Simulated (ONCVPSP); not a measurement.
## Pu (Z = 94), ONCV: configuration errors across variants

```
Element                 : Pu (Z = 94)
Generator               : ONCVPSP 4.0.1
Type                    : optimised norm-conserving Vanderbilt (ONCV)
Functional              : PBEsol
Relativity              : scalar-relativistic
Frozen core             : [Xe] 4f14 5d10
Valence charge          : 16
Reference configuration : 5f6 6s2 6p6 7s2
Partial waves           : 6s+7s: rc 1.90 bohr, ncon 4, nbas 7, qcut 5.1 1/bohr, 2 projectors; 6p: rc 2.70 bohr, ncon 3, nbas 7, qcut 6.1 1/bohr, 1 projector; d scattering state at 0.09 Ha: rc 2.25 bohr, ncon 3, nbas 7, qcut 3.9 1/bohr, 3 projectors, debl 3.2 Ha; 5f: rc 1.90 bohr, ncon 4, nbas 8, qcut 8.6 1/bohr, 2 projectors, debl 2.9 Ha
Local potential         : polynomial inside 1.65 bohr (lpopt 5, dvloc0 0 Ha)
Core correction         : polynomial model core, fcfact 0.5
```

In the d channel the program set the typed energies aside and used 0.050, 3.250, 6.450 Ha.

All-electron excitation energies from the reference (eV): (1) 5f6 6s2 6p6 7s1 6.357; (2) 5f6 6s2 6p6 7s0 18.006; (3) 5f6 6s2 6p6 7s1 7p1 3.044.

Errors AE − PS in meV (a dash: test not solved or not reliable):

| change | (1) | (2) | (3) | bound ghosts | GHOST(+) flags above zero |
| --- | --- | --- | --- | --- | --- |
| base | -4.1 | -12 | +71 | none | s |
| f: rc 2.38 | -3.8 | -9.9 | +72 | none | s |
| d: rc 2.54 | -4.1 | -12 | +71 | none | s |
| d: nproj 2 | -4.1 | -12 | +71 | none | s |

Give the same row for: core correction Teter function, fcfact 4.75, rcfact 1.05.

-4.1, -11, +72; bound ghosts: none; GHOST(+) flags above zero: s.

Cost: 5 timed runs behind this needed 4.8 to 5.1 s of wall time each (median 4.9 s), on one thread (processor not recorded).
